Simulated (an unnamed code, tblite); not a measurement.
Cost and result up the ladder for GeH(OMe)3 (C₃H₁₀GeO₃) (17 atoms). The state is a singlet with charge 0. Geometry: B3LYP-D4/def2-SVP.

```xyz
17

Ge   -0.381   -0.337   -0.909
H    -0.896   -0.337   -2.352
O     0.801   -1.600   -0.554
C     2.181   -1.368   -0.344
H     2.744   -1.401   -1.296
H     2.570   -2.167    0.308
H     2.376   -0.394    0.136
O    -1.798   -0.607    0.116
C    -1.655   -0.864    1.501
H    -2.641   -1.148    1.901
H    -1.303    0.028    2.053
H    -0.947   -1.690    1.697
O     0.441    1.175   -0.449
C    -0.240    2.412   -0.454
H    -0.570    2.706   -1.470
H     0.449    3.189   -0.087
H    -1.130    2.404    0.202
```

The unnamed code on 4 threads of Intel Xeon on a shared host; xTB runs through tblite. Times are rough, summed over both states, and most runs start from the orbitals of an earlier one. PBE0-D4/def2-TZVP serves as the yardstick here, not as an exact answer. The other state is a triplet.

The xTB rows come from tblite. HOMO above LUMO, or a gap near zero within one spin, warns that the state may not be the lowest or that an electron is smeared out.

xTB has no spin-polarisation term.

| level | functions | wall time | vertical triplet (eV) | difference from PBE0-D4/def2-TZVP (eV) | remarks |
| --- | --- | --- | --- | --- | --- |
| GFN2-xTB | 43 | – | 7.22 | 0.49 | – |
| GFN1-xTB | 53 | – | 7.74 | 1.01 | – |
| PBE-D4/def2-TZVP | 294 | 37 s | 5.91 | -0.81 | gap within one spin near zero (triplet) |
| PBE0-D4/def2-TZVP (with forces) | 294 | 72 s | 6.72 | 0.00 | – |
